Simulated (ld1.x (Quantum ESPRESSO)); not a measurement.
# Te (Z = 52): TM pseudisation with PBE, fully relativistic reference atom.

```json
{
 "Element": "tellurium (Te)",
 "Generator": "ld1.x (Quantum ESPRESSO) 7.5",
 "Type": "norm-conserving Troullier–Martins (Kleinman–Bylander form)",
 "Functional": "PBE",
 "Relativity": "fully relativistic",
 "Frozen core": "[Ar] 3d10",
 "Valence charge": "24",
 "Reference configuration": "4s2 4p6 4d10 5s2 5p4",
 "Partial waves": "4s (bound): rc 1.00 bohr; 4p (bound): rc 0.75 bohr; 4d (bound): rc 0.90 bohr",
 "Local potential": "all-electron potential smoothed inside 0.75 bohr (lloc = -1)",
 "Core correction": "none"
}
```

Open shells are filled in proportion to 2j + 1 (rel_dist='average').

Occupied shells without a wave of their own: 5p, 5s. They enter only through the test configuration that unscreens the potential.

All-electron outer shells of the reference configuration (PBE, scalar-relativistic, ld1.x):

| shell | level (eV) | outermost node (bohr) | outermost maximum (bohr) |
| --- | --- | --- | --- |
| 3p | -803.91 | 0.13 | 0.29 |
| 3d | -560.05 | – | 0.24 |
| 4s | -164.39 | 0.38 | 0.70 |
| 4p | -114.41 | 0.38 | 0.74 |
| 4d | -41.65 | 0.36 | 0.81 |
| 5s | -15.11 | 0.91 | 1.80 |
| 5p | -5.95 | 1.00 | 2.17 |

Problem. Does the generator finish with these settings?

Solution. No. ld1.x (Quantum ESPRESSO) 7.5 stopped with "run_pseudo: Errors in PS-KS equation": the pseudo-atom solver did not find the valence states with the expected number of nodes, which is the usual sign of a ghost state. Before that it printed "Warning: n=2, l=0 expected 1 nodes, found 2".

Cost: the calculation behind this lasted 2.9 s of wall time on one thread (processor not recorded).
